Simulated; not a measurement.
Series: 14-atom H-ended SiSn nanodots. Gas-phase values, no solvent. Each species was relaxed from one start; no search for lower structures was made at this level. In the def2 sets, heavy atoms carry core potentials. All members: neutral, multiplicity 1. Level: PBE-D3(BJ)/def2-SVP.  The sites of the replaced atoms aren't shown; other arrangements give other values. The removal energy is E(N − 1 electrons) − E(N electrons) at the parent's geometry; ε(HOMO) is measured against the vacuum level.

```json
[
 {"species": "Si8Sn6H20 nanodot, form with Sn on one chosen set of sites", "−ε(HOMO) (eV)": "6.08", "vertical ionisation energy (Delta-SCF) (eV)": "7.62"},
 {"species": "Si10Sn4H20 nanodot, form with Sn on one chosen set of sites", "−ε(HOMO) (eV)": "6.17", "vertical ionisation energy (Delta-SCF) (eV)": "withheld"},
 {"species": "Si11Sn3H20 nanodot, form with Sn on one chosen set of sites", "−ε(HOMO) (eV)": "6.17", "vertical ionisation energy (Delta-SCF) (eV)": "7.77"},
 {"species": "Si12Sn2H20 nanodot, form with Sn on one chosen set of sites", "−ε(HOMO) (eV)": "6.22", "vertical ionisation energy (Delta-SCF) (eV)": "7.84"},
 {"species": "Si13Sn1H20 nanodot, form with Sn on one chosen set of sites", "−ε(HOMO) (eV)": "6.27", "vertical ionisation energy (Delta-SCF) (eV)": "7.91"},
 {"species": "Si14H20 nanodot", "−ε(HOMO) (eV)": "6.34", "vertical ionisation energy (Delta-SCF) (eV)": "7.99"}
]
```

### Question
Fit vertical ionisation energy (Delta-SCF) = a + b·x to the 5 complete rows by least squares, with x = −ε(HOMO) in eV. Give a, b and the rms residual, and predict the withheld value.

### Answer
Means of the 5 rows: x̄ = 6.216, ȳ = 7.826 eV. Σ(x − x̄)² = 0.03892 and Σ(x − x̄)(y − ȳ) = 0.05552, so b = 1.427 and a = ȳ − b·x̄ = -1.044 eV. The rms residual is 0.010 eV. At x = 6.17 the line gives 7.76 eV. The run for Si10Sn4H20 nanodot, form with Sn on one chosen set of sites gave 7.76 eV, so the line is off by 0.00 eV, within twice the rms residual.

Codes: unnamed code.
